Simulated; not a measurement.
The numbers below are computed, except where a source is named.
Se4+, 30 electrons, occupied as [Ar] 3d9.75 4s2 4f0.25 (fractional occupations, a model configuration). Code: a radial shooting solver on a logarithmic mesh with Libxc functionals. Model: scalar-relativistic Kohn-Sham, exchange-only B88, spin-unpolarised, spherical densities, point nucleus.

Local quantities along the radius. ELF = 1/(1 + alpha^2) is the electron localisation function; alpha = (tau - tau_W)/tau_unif compares the Pauli kinetic energy density with that of the uniform gas. tau is taken from the large components.

r (bohr)	ELF	alpha
0.001967	1.000	0.01896
0.002254	1.000	0.01914
0.002603	1.000	0.01947
0.003006	1.000	0.01994
0.003472	1.000	0.02059
0.004009	1.000	0.02146
0.00463	0.999	0.02257
0.005305	0.999	0.02391
0.006127	0.999	0.02571
0.007075	0.999	0.02802
0.008171	0.999	0.03100
0.009437	0.999	0.03490
0.0109	0.998	0.04005
0.01249	0.998	0.04655
0.01442	0.997	0.05594
0.01665	0.995	0.06914
0.01923	0.992	0.08822
0.02221	0.987	0.1166
0.02565	0.975	0.1601
0.02939	0.952	0.2238
0.03394	0.902	0.3304
0.0392	0.800	0.5005
0.04527	0.634	0.7591
0.05228	0.452	1.102
0.0599	0.333	1.416
0.06917	0.293	1.554
0.07989	0.340	1.393
0.09226	0.466	1.071
0.1066	0.621	0.7813
0.1231	0.737	0.5981
0.141	0.788	0.5191
0.1628	0.782	0.5283
0.188	0.696	0.6615
0.2172	0.504	0.9918
0.2508	0.305	1.508
0.2896	0.242	1.770
0.3318	0.324	1.446
0.3832	0.521	0.9591
0.4426	0.690	0.6710
0.5111	0.765	0.5540
0.5903	0.772	0.5428
0.6763	0.727	0.6131
0.781	0.611	0.7971
0.902	0.431	1.149
1.042	0.266	1.661
1.203	0.197	2.017
1.389	0.235	1.805
1.592	0.363	1.324
1.838	0.486	1.028
2.123	0.339	1.395
2.452	0.066	3.763
2.832	0.007	11.63
3.27	0.002	23.25
3.747	0.001	27.85
4.327	0.001	30.07
4.997	0.001	36.58
5.771	0.000	52.53
6.665	0.000	90.65
7.697	0.000	192.7
8.819	0.000	489.6

On this mesh the ELF has minima near r = 0.069, 0.29, 1.2 bohr, which separate the shells, and maxima near 0.14 (0.79), 0.59 (0.77), 1.8 (0.49).

Timing: the run behind this needed 0.1 s of wall time on one thread of Arm Neoverse V2. The host was shared with other jobs.
